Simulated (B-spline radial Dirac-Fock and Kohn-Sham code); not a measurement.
These are calculated numbers from a B-spline atomic structure program; the model is independent-particle radiative and Coulomb Auger rates from relativistic LDA hole-state orbitals, with Dirac-Fock energies. Free neutral atoms.

Q: Order these holes by fluorescence yield, smallest first.
A. Th L2 (2p1/2)
B. U M4 (3d3/2)
C. Cs L3 (2p3/2)
D. Am K (1s)
E. I M4 (3d3/2)

A: E (0.000418), B (0.0479), C (0.0989), A (0.491), D (0.979).
